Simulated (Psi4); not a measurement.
O$_{2}$Zr, singlet, geometry from GFN2-xTB (such geometries of metal compounds can be far from the true shape) (core potentials on Zr), with bond 2-1 at 1.8 times its length.

Psi4 was given this input:
```
memory 2 GB

molecule {
0 1
  Zr   -0.14735518   -0.16294999   -0.21094306
  O     2.72405796    1.22201769   -0.51619019
  O    -0.71109845    0.20827346    1.43524010
}

set basis def2-svp
set stability_analysis check
set scf_type pk

energy('scf')
print_variables()
```

What does this run give for the total energy, nuclear repulsion energy, number of basis functions, dipole moment?


The total energy comes out as -195.8773 Eh and the nuclear repulsion energy comes out as 52.7189 Eh. The number of basis functions is 59. The dipole moment is 4.73 D. These values belong to the closed-shell restricted Hartree–Fock solution. With one Zr–O bond stretched this far, a spin-unrestricted solution can lie lower, and the energy and dipole moment needn't be those of the true ground state.
